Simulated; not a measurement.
```yaml
crystal:
  periodic: [false, false, false]
  atoms:
    - {symbol: Al, position_ang: [0.778956, -1.883590, 0.015755]}
    - {symbol: Al, position_ang: [-1.900454, 2.170292, -1.266513]}
    - {symbol: Al, position_ang: [-1.397531, -0.378275, -2.105372]}
    - {symbol: Al, position_ang: [-2.089492, -0.718465, 0.473606]}
    - {symbol: Al, position_ang: [0.957450, -1.260027, 2.581721]}
    - {symbol: Al, position_ang: [0.597704, 1.006220, 0.243663]}
    - {symbol: Al, position_ang: [3.146133, -0.827468, 1.174960]}
    - {symbol: As, position_ang: [-3.568361, 0.462003, -1.086980]}
    - {symbol: As, position_ang: [-1.299758, -2.586744, -1.018879]}
    - {symbol: As, position_ang: [3.107142, -0.812643, 3.520556]}
    - {symbol: As, position_ang: [-0.108413, 1.600230, -2.940795]}
    - {symbol: As, position_ang: [0.249342, 3.140159, -0.815039]}
    - {symbol: As, position_ang: [2.366851, -0.270580, -1.034785]}
    - {symbol: As, position_ang: [-0.839579, 0.358868, 2.258092]}
basis:
  gaussian: {orbitals: cc-pVDZ}
hamiltonian: {xc: {name: HF}}
correlation: {method: mp2, frozen_orbitals: {Al: 9}}
accuracy: high
scf: {lower_state_search: full}
```

```sh
$ dft run in.yaml --threads 2 --pin off --events-out ev --progress --plain --max-ram 32768MiB --backend cuda --devices 0, --max-vram 18GiB
```

(1) Predict how the program answers.

## Answers

(1) The input was rejected before any iteration. Frozen orbitals are typed for one element alone, and the program wants a count for each (the count typed has to fit that element's core, too).
```
Functional definition: HF
Error: "frozen_orbitals" has no count for As
```

Cost: the run behind this (14 atoms in its input) lasted 3 s of wall time on one NVIDIA H100 GPU, with 2 threads of AMD EPYC 7R13. The host and GPU were shared with other jobs. The program was a development build.
